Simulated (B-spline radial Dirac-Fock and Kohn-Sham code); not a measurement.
# Levels of muonic ²¹²Fr

Nucleus: ²¹²Fr, Fermi distribution (skin thickness 2.3 fm), rms radius 5.5915 fm (measured, Angeli and Marinova 2013).

Input file task.json (cfg lists n, l and occupation; rrms is the nuclear radius in fm):

```json
{"items": [{
  "Z": 87,
  "q": 0,
  "cfg": [[1, 0, 2], [2, 0, 2], [2, 1, 6], [3, 0, 2], [3, 1, 6], [3, 2, 10], [4, 0, 2], [4, 1, 6], [4, 2, 10], [4, 3, 14], [5, 0, 2], [5, 1, 6], [5, 2, 10], [6, 0, 2], [6, 1, 6], [7, 0, 1]],
  "A": 212,
  "rrms": 5.5915,
  "do": "muonic",
  "nuclei": [[212, 211.996225, 5.5915, "measured", "fermi"]]
}]}
```

Command: `python xray2_run.py task.json out`

These are calculated numbers from a radial finite-basis atomic code; the model is the Dirac equation of a negative muon with reduced mass in the field of a spherical finite nucleus, with the Uehling potential to all orders; nuclear polarisation, deformation, hyperfine structure, self-energy, higher-order vacuum polarisation, relativistic recoil and electron screening are left out.

```csv
level,binding (keV),"point nucleus, no QED (keV)",vacuum polarisation (keV),⟨r⟩ (fm)
1s1/2,11470,24010,71.996,8.0
2s1/2,3976,6184,21.542,23.3
2p1/2,5384,6184,36.467,14.6
2p3/2,5172,5462,33.644,15.3
3s1/2,1963,2664,8.513,47.5
3p1/2,2398,2664,12.279,36.2
3p3/2,2345,2449,11.696,37.1
3d3/2,2454,2449,12.367,29.3
3d5/2,2401,2392,11.527,30.3
4d3/2,1376,1374,5.380,59.2
4d5/2,1354,1350,5.067,60.4
4f5/2,1355,1350,4.475,51.5
4f7/2,1343,1339,4.334,52.2
5f5/2,866.4,864.2,2.260,90.5
5f7/2,860.4,858.2,2.192,91.4
5g7/2,860.1,858.2,1.902,79.6
5g9/2,856.6,854.7,1.870,80.2
6g7/2,597.3,596.2,1.054,127.6
6g9/2,595.2,594.2,1.036,128.2
6h9/2,595.1,594.2,0.883,113.6
6h11/2,593.7,592.8,0.874,114.0
```

**Question.** By how much does the finite nuclear size lower the 1s binding energy?

**Answer.** By 12620 keV, 52.54 % of the point-nucleus value (point value plus vacuum polarisation less the binding energy). The 1s orbit has ⟨r⟩ = 8.0 fm.
